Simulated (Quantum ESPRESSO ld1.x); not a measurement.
Question: The aim is neutral radium in [Rn] 7s2. This ld1.x (Quantum ESPRESSO 7.5) run was made with `OMP_NUM_THREADS=1 ld1.x < ld1.in > ld1.out`. Can the result be used? Name any fault.

```
 &input
    zed=88.0,
    iswitch=1,
    rel=1,
    dft='PZ',
    config='[Rn] 7s2',
    verbosity='high',
    rmax=5000.0,
    prefix='ld1',
    max_out_wfc=37,
    file_charge='ld1.rho',
 /
```

Output (excerpt):

```
     Program LD1 v.7.5 starts

     --------------------------- All-electron run ----------------------------

     scalar relativistic calculation

     atomic number is 88.00
     dft =PZ   lsd =0 sic =0 latt =0  beta=0.20 tr2=1.0E-14
     Exchange-correlation= PZ
                           (   1   1   0   0   0   0   0)
     mesh =2625 r(mesh) =4987.36596 a.u. xmin = -8.00 dx = 0.00800
     1 Ry =  13.60569312 eV, c = 137.03599908

     n l     nl                  e(Ry)          e(Ha)          e(eV)
     1 0     1S 1( 2.00)   -7656.003618362   -3828.001809181-104165.2357800
     2 0     2S 1( 2.00)   -1407.087946050    -703.543973025 -19144.4067910
     2 1     2P 1( 6.00)   -1185.493070967    -592.746535484 -16129.4549230
     3 0     3S 1( 2.00)    -349.006729139    -174.503364570  -4748.4784545
     3 1     3P 1( 6.00)    -286.793016287    -143.396508144  -3902.0177694
     4 0     4S 1( 2.00)     -85.560526475     -42.780263238  -1164.1102667
     4 1     4P 1( 6.00)     -65.210149960     -32.605074980   -887.2292889
     3 2     3D 1(10.00)    -229.158387806    -114.579193903  -3117.8587010
     5 0     5S 1( 2.00)     -17.827371764      -8.913685882   -242.5537494
     5 1     5P 1( 6.00)     -11.730487518      -5.865243759   -159.6014134
     4 2     4D 1(10.00)     -43.515759741     -21.757879870   -592.0620730
     6 0     6S 1( 2.00)      -2.585936488      -1.292968244    -35.1834583
     5 2     5D 1(10.00)      -5.089707937      -2.544853969    -69.2490043
     4 3     4F 1(14.00)     -20.050527834     -10.025263917   -272.8013287
     6 1     6P 1( 6.00)      -1.227589717      -0.613794858    -16.7022090
     7 0     7S 1( 2.00)      -0.251729252      -0.125864626     -3.4249510

     final scf error:  3.4E-15 reached in  29 iterations

     Etot =  -49923.082992 Ry,  -24961.541496 Ha, -679238.146950 eV

     Ekin =   57747.472288 Ry,   28873.736144 Ha,  785694.386576 eV
     Encl = -125626.572506 Ry,  -62813.286253 Ha,-1709236.593610 eV
     Eh   =   18803.193107 Ry,    9401.596553 Ha,  255830.475144 eV
     Exc  =    -847.175881 Ry,    -423.587941 Ha,  -11526.415059 eV
```

Answer: Yes, it can be used (harmless). The line at issue: rmax=5000.0. The energy moves by less than 1e-5 hartree against the default mesh (-24961.541 hartree).

Cost: of two timed runs behind this, the shorter took 1.2 s of wall time and the longer 1.4 s, on one thread (processor not recorded).
